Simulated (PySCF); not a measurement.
Molecule: `C(F)(Br)Br`, CHBr$_{2}$F.

Mapped SMILES: `[F:1][CH:2]([Br:3])[Br:4]`. Each H is labelled by its parent atom.

Geometry PBE0-D3(BJ)/def2-SVP throughout; GIAO in PySCF 2.14, gas phase, one conformer, non-relativistic; equivalent atoms averaged; functional PBE0.

Q: How do the absolute shieldings σ depend on the basis set? (ppm; last column core-seconds on shared hosts with different chips, so compare them loosely)

A: 
| basis set | functions | F1 | C2 | Br3/Br4 | H(C2) | core-s |
| --- | --- | --- | --- | --- | --- | --- |
| STO-3G | 47 | 385.8 | 141.9 | 2559.1 | 28.35 | 2.6 |
| pcSseg-0 | 70 | 278.4 | 65.9 | 1702.9 | 25.24 | 7.1 |
| 6-31G | 74 | 260.3 | 86.5 | 1779.0 | 24.98 | 5.5 |
| cc-pVDZ | 87 | 279.8 | 76.9 | 1825.5 | 23.68 | 6.9 |
| 6-31G* | 94 | 274.7 | 79.6 | 1807.9 | 24.14 | 6.9 |
| def2-SVP | 97 | 292.8 | 75.8 | 1795.6 | 23.78 | 6.5 |
| pcSseg-1 | 121 | 265.5 | 63.2 | 1678.5 | 23.28 | 8.8 |
| aug-cc-pVDZ | 127 | 274.7 | 77.1 | 1791.1 | 23.28 | 17 |
| cc-pVTZ | 160 | 267.2 | 66.1 | 1778.2 | 23.26 | 25 |
| def2-TZVP | 164 | 264.8 | 64.6 | 1741.6 | 23.51 | 14 |
| pcSseg-2 | 212 | 262.5 | 59.3 | 1690.0 | 23.21 | 20 |

Q: Which nucleus moves most, in ppm?

A: Br3/Br4 (bromine bonded to C): from 1678.5 ppm with pcSseg-1 to 2559.1 ppm with STO-3G. The smallest spread is 5.14 ppm, at H(C2). Proton shifts span only some 12 ppm, so a few tenths of a ppm matter as much there as several ppm in carbon.

Q: Taking the largest basis, pcSseg-2 (212 functions), as the yardstick, rank the others by their worst heavy-atom deviation.

A: pcSseg-1 11.5 ppm (121 functions), pcSseg-0 15.8 ppm (70 functions), def2-TZVP 51.5 ppm (164 functions), cc-pVTZ 88.2 ppm (160 functions), 6-31G 88.9 ppm (74 functions), aug-cc-pVDZ 101.1 ppm (127 functions), def2-SVP 105.5 ppm (97 functions), 6-31G* 117.9 ppm (94 functions), cc-pVDZ 135.5 ppm (87 functions), STO-3G 869.0 ppm (47 functions).

Relativistic effects, spin–orbit coupling among them, are left out; they matter for Br and for the light atoms bonded to it.

A small basis that lands close on one nucleus may do so by chance; judge by the trend and by all nuclei.

Hardware for the timed runs behind this: one thread of various Arm Neoverse processors. The machines were shared with other jobs.
